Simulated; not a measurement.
`C[S][Al]([OH])[SiH3]` at its PBE0-D4/def2-TZVP geometry, where that method's forces vanish. The species carries charge 0 and has multiplicity 1.

```xyz
12

C     1.6505   -0.5822    1.3225
S     1.4357    1.1875    0.9472
Al   -0.2965    1.1574   -0.3729
O    -0.8669    2.6173   -1.0147
Si   -1.4539   -0.9108   -0.9694
H     1.7015   -0.7005    2.4039
H     2.5798   -0.9326    0.8761
H     0.8254   -1.1869    0.9450
H    -0.4784    3.4747   -0.8485
H    -2.7042   -0.6431   -1.7299
H    -1.8124   -1.6969    0.2462
H    -0.5808   -1.7837   -1.8056
```

Problem. What forces (eV/Å) does r2SCAN-D4/def2-TZVPP give on these atoms in the Gaussian-basis code of the program? (Estimate.)

Solution. The calculation gave: 
```
C1   0.044 -0.198  0.058
S2   0.001  0.171 -0.021
Al3 -0.020 -0.032 -0.009
O4  -0.017  0.012 -0.013
Si5 -0.009  0.014 -0.002
H6   0.002 -0.003 -0.023
H7  -0.018  0.004  0.013
H8   0.019  0.010  0.008
H9   0.000  0.035 -0.006
H10  0.018 -0.017  0.008
H11  0.002  0.003 -0.028
H12 -0.021  0.001  0.014
```

Wall times of runs on this molecule (12 atoms): PBE0-D4/def2-TZVPP single point, 3.9 s; r2SCAN-D4/def2-TZVPP single point, 5.5 s; PBE0-D4/def2-TZVP relaxation, 25 s. They ran on 4 threads of Arm Neoverse V2. The hosts were shared, so the times are rough. The program was a development build.
